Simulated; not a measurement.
Values are calculated unless marked as measured or tabulated.
Og, 118 electrons, occupied as [Rn] 5f14 6d9 7s2 7p6 6f1 (a chosen configuration; the ground configuration is not known). Level of theory: Dirac Kohn-Sham, AM05, spin-unpolarised, spherical densities, point nucleus; open shells fill j = l - 1/2 first (a radial shooting solver on a logarithmic mesh with Libxc functionals).

Radial electron density D(r) = 4 pi r^2 rho(r):

r (bohr)  D(r) (e/bohr)
0.001078          123.4
0.001571          160.3
0.002269          196.8
0.003279          224.8
0.004776          233.6
0.0069            217.5
0.01005           191.1
0.01452           190.4
0.02115           226.1
0.03056           238.9
0.0445            205.2
0.0643            226.3
0.0929            240.0
0.1353            178.3
0.1955            197.7
0.2847            119.2
0.4114            85.97
0.5992            66.71
0.8657            33.30
1.261             16.90
1.822             7.832
2.632             3.121
3.834            0.6801
5.539           0.05577
8.067           0.01333
11.66           0.04763
16.98           0.08948
24.53           0.02153
35.72         0.0006278

D(r) has 6 maxima, at r = 0.00448, 0.0275, 0.0817, 0.192, 0.442, 17.0 bohr, and minima at 0.0123, 0.0490, 0.141, 0.380, 7.39 bohr, inside which lie 2.37, 10.40, 30.21, 64.17, 117.02 electrons.

Time and hardware: the calculation behind this needed 0.68 s on one thread (processor not recorded).
